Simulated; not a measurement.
Se, 34 electrons, occupied as [Ar] 3d10 4s2 4p4.

Calculated with a radial shooting solver on a logarithmic mesh with Libxc functionals: Dirac Kohn-Sham, OLYP, spin-unpolarised, spherical densities, finite nucleus; open shells are shared between the two j in proportion to 2j + 1; Fermi nuclear charge, rms radius 4.14 fm.

Energy parts (eV):
| part | energy |
|---|---|
| total | -66154.161 |
| kinetic | 67740.105 |
| electron-nucleus | -159729.675 |
| Hartree | 28257.578 |
| exchange-correlation | -2422.169 |

Orbitals (lengths in bohr, moments of r in powers of bohr; <r^-3> diverges for s and p1/2; r(max) is where P^2 peaks):
orbital     occ.  eigenvalue (eV)      <r>  <r^-3>   r(max)  small-component weight
1s1/2          2        -12499.25  0.04409       -  0.02880                1.52e-02
2s1/2          2        -1608.108   0.1956       -   0.1645                2.98e-03
2p1/2          2        -1442.931   0.1685       -   0.1296                2.97e-03
2p3/2          4        -1401.179   0.1723    1177   0.1327                2.91e-03
3s1/2          2        -214.0461   0.5734       -   0.5024                7.07e-04
3p1/2          2        -157.4947   0.5817       -   0.4947                6.56e-04
3p3/2          4        -151.6133   0.5922   167.3   0.5033                6.38e-04
3d3/2          4         -54.1944   0.6254   20.53   0.4505                5.16e-04
3d5/2          6         -53.2928   0.6298   19.89   0.4532                5.11e-04
4s1/2          2         -17.1422    1.795       -    1.517                9.48e-05
4p1/2    1.33333          -6.6291    2.265       -    1.788                6.09e-05
4p3/2    2.66667          -6.2553    2.317   10.64    1.823                5.84e-05

The highest occupied level is 4p3/2 at -6.255 eV. The electron density at the nucleus is 3.973e+04 e/bohr^3. The density falls to 0.001 e/bohr^3 at r = 4.27 bohr.

Run on one thread of a shared host, so times are rough (Arm Neoverse N1): 0.13 s of CPU time, 0.13 s wall, 14 iterations on 2381 mesh points.
